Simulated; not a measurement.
Removal energies from neutral seaborgium, [Rn] 5f14 6d(3/2: 4, 5/2: 0) 7s2, by Delta-SCF beside the eigenvalue of the level emptied. Method: Dirac Kohn-Sham, PBE, spin-unpolarised, spherical densities, finite nucleus; Fermi nuclear charge, rms radius of each element as measured or else 0.836 A^(1/3) + 0.57 fm; computed with a radial shooting solver on a logarithmic mesh with Libxc functionals. Sub-shells are occupied by j as written (lower j first in brackets).

removed from                             final configuration  Delta-SCF (eV)  -eigenvalue (eV)
6d3/2                       [Rn] 5f14 6d(3/2: 3, 5/2: 0) 7s2           8.059             3.995
7s1/2                       [Rn] 5f14 6d(3/2: 4, 5/2: 0) 7s1           9.809             6.524
5f7/2         [Rn] 5f(5/2: 6, 7/2: 7) 6d(3/2: 4, 5/2: 0) 7s2          33.704            26.499
5f5/2         [Rn] 5f(5/2: 5, 7/2: 8) 6d(3/2: 4, 5/2: 0) 7s2          37.528            30.192

Timing: 5 timed runs behind this took 0.44 to 7 s of wall time each (median 0.45 s), on one thread (processor not recorded).
